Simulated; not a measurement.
Cf20+, configuration [Xe] 4f14 5d10 (the NIST ground configuration).

Method: scalar-relativistic Kohn-Sham, LB94 model potential, spin-polarised, spherical densities, finite nucleus; Fermi nuclear charge, rms radius 5.84 fm (estimated from 0.836 A^(1/3) + 0.57 fm); computed with a radial shooting solver on a logarithmic mesh with Libxc functionals.

Energy parts (Ry):
| part | energy |
|---|---|
| kinetic | 79493.5962 |
| electron-nucleus | -165656.0737 |
| Hartree | 21610.2663 |
(The LB94 potential has no energy functional, so no total or exchange-correlation energy is given.)

Orbitals (lengths in bohr, moments of r in powers of bohr; r(90%) holds 90 % of the orbital's charge):
orbital  occ.  eigenvalue (Ry)      <r>  r(90%)
1s          2        -10021.12  0.01238  0.0231
2s          2        -1949.115  0.05191  0.0813
2p          6        -1587.801  0.04927  0.0807
3s          2        -527.1812   0.1341   0.197
3p          6        -428.3592   0.1398   0.209
3d         10        -350.6279   0.1276   0.197
4s          2        -163.1257   0.2885   0.412
4p          6        -130.9578   0.3132   0.451
4d         10        -101.3676   0.3232   0.476
4f         14        -71.14757   0.3125   0.479
5s          2        -61.26903   0.5776   0.812
5p          6        -50.56201   0.6456   0.911
5d         10        -39.98657   0.7197    1.03

The highest occupied level is 5d at -544.04 eV. For comparison, the ionisation energy in NIST's Atomic Spectra Database is 536 eV (theoretical). In exact Kohn-Sham theory the highest level is minus the ionisation energy, but local and semilocal functionals leave it too shallow, through self-interaction and a potential that decays too fast; potentials with the right tail come closer. The electron density at the nucleus is 1.151e+07 e/bohr^3 (large components only).

Beside tabulated values, note that scalar-relativistic runs lack spin-orbit coupling.

Run time: the run behind this took 0.34 s on one thread (processor not recorded).
